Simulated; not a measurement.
`C[Si]1([SiH3])[BH][AlH]1` + HI → `[SiH3]I` + `C[SiH]1[BH][AlH]1` at 700 K and 1 bar (cleavage of the Si–Si bond).

Computed with an electronic-structure code on PBE0-D4/def2-TZVP structures; ΔE is electronic, products minus reactants. CBS: MP2 limit from def2 TZ/QZ plus the TZ coupled-cluster correction, frozen cores. def2 core potentials past Kr. For I outer-core shells are correlated without core-valence functions, which leaves a few kJ/mol of doubt a bond. Close contacts that the SMILES don't draw, and that count in the energies: H···Al 1.90 Å in `C[Si]1([SiH3])[BH][AlH]1`.

```csv
species,CCSD(T)/CBS energy (Eh),H − E (kJ/mol),S (J/(mol·K))
`C[Si]1([SiH3])[BH][AlH]1`,-887.77439,317.8,540.5
HI,-298.03592,34.6,231.7
`[SiH3]I`,-588.34840,106.1,328.4
`C[SiH]1[BH][AlH]1`,-597.47411,245.1,455.5
```

H − E and S are ideal-gas, rigid-rotor, harmonic terms from PBE0-D4/def2-TZVP, for one conformer and one mirror image of each species. 1 Eh = 2625.50 kJ/mol, R = 8.31446 J/(mol·K).

Task: By hand: ΔE, ΔH, ΔS and ΔG.

Result: ΔE = (-588.34840) + (-597.47411) − (-887.77439) − (-298.03592) = -0.01220 Eh = -32.0 kJ/mol. Δ(H − E) = 106.1 + 245.1 − 317.8 − 34.6 = -1.2, so ΔH = -33.2 kJ/mol. ΔS = 328.4 + 455.5 − 540.5 − 231.7 = 11.7 J/(mol·K). ΔG = -33.2 − 700 × (11.7)/1000 = -41.4 kJ/mol.

Task: By hand: the equilibrium constant, and the temperature at which ΔG would vanish if ΔH and ΔS stayed fixed.

Result: log₁₀ K = −ΔG/(RT ln 10) = 3.1. ΔH and −TΔS have one sign here, so there is no such temperature.

The number of gas molecules stays the same, so ΔS is small and ΔH decides. A doubt of 5 kJ/mol in ΔE shifts log₁₀ K by 0.4 here. Other conformers and mirror images would add mixing entropy, several J/(mol·K) or more a flexible species. These are equilibria of isolated gas molecules and say nothing of rates. Largest T1 diagnostic: 0.016 (customary marks: 0.02 for closed shells, 0.045 for open ones).

ΔS is within the doubt of such terms, so its sign, and with it that verdict, could turn.

Wall times of runs on species here (2 to 13 atoms): PBE0-D4/def2-TZVP relaxation (4 runs), 2 to 48 s each; PBE0-D4/def2-TZVP vibrational analysis (4 runs), 3.6 s to 3 min each. They ran on 2 to 4 threads of Arm Neoverse V1 (where recorded). Some hosts were shared, and the program was a development build.
